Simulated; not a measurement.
The gradient vanishes at this geometry of H5O4Si (charge +1), reached from a start meant as [H5O4Si]+.

```xyz
10

O      1.1180    -0.5986     1.7933
Si    -0.2522    -1.3692    -0.7330
O      0.9825    -0.2707     0.4441
O      1.0308     1.1245     0.2710
O     -1.5761     0.0244    -0.7254
H      0.2814    -0.3055     2.1978
H      0.4264    -0.6170    -1.8487
H      1.9900     1.2920     0.2318
H     -1.5322     0.8384    -1.2480
H     -2.4687    -0.1182    -0.3829
```
Charge +1, spin multiplicity 1.

Minimum or saddle, according to PBE0/def2-TZVP, restricted as run?

Minimum. Harmonic wavenumbers (cm⁻¹): 60, 95, 191, 215, 246, 304 (the lowest ones). Another start of this set ends 256.0 kcal/mol lower at this level (the intended structure, SMILES O[Si](O)(O)[OH2+]; C1).
